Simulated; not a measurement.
Values are calculated unless marked as measured or tabulated.
All-electron atom: Pr in [Xe] 4f3 6s1.75 6p0.25 (fractional occupations, a model configuration). Code: a radial shooting solver on a logarithmic mesh with Libxc functionals. Model: Dirac Kohn-Sham, BLYP, spin-unpolarised, spherical densities, finite nucleus; open shells fill j = l - 1/2 first; Fermi nuclear charge, rms radius 4.8919 fm.

Spin-orbit splittings of the eigenvalues, e(l+1/2) - e(l-1/2), with zeta = 2 splitting/(2l+1) and mean radii in bohr:

| shell | occ. | splitting (eV) | zeta (eV) | <r> j=l-1/2 | <r> j=l+1/2 |
|---|---|---|---|---|---|
| 2p | 6 | 482.4 | 321.6 | 0.08604 | 0.09235 |
| 3p | 6 | 95.56 | 63.70 | 0.2617 | 0.2740 |
| 3d | 10 | 20.60 | 8.240 | 0.2452 | 0.2491 |
| 4p | 6 | 20.59 | 13.73 | 0.6403 | 0.6683 |
| 4d | 10 | 3.611 | 1.444 | 0.7218 | 0.7319 |
| 4f | 3 | 0.3378 | 0.09651 | 1.203 | 1.234 |
| 5p | 6 | 2.791 | 1.861 | 1.708 | 1.800 |
| 5d | 0 | 0.1617 | 0.06467 | 3.239 | 3.338 |
| 6p | 0.25 | 0.1642 | 0.1095 | 6.062 | 6.422 |

Cost: the calculation behind this took 0.22 s (wall time) on one thread (processor not recorded).
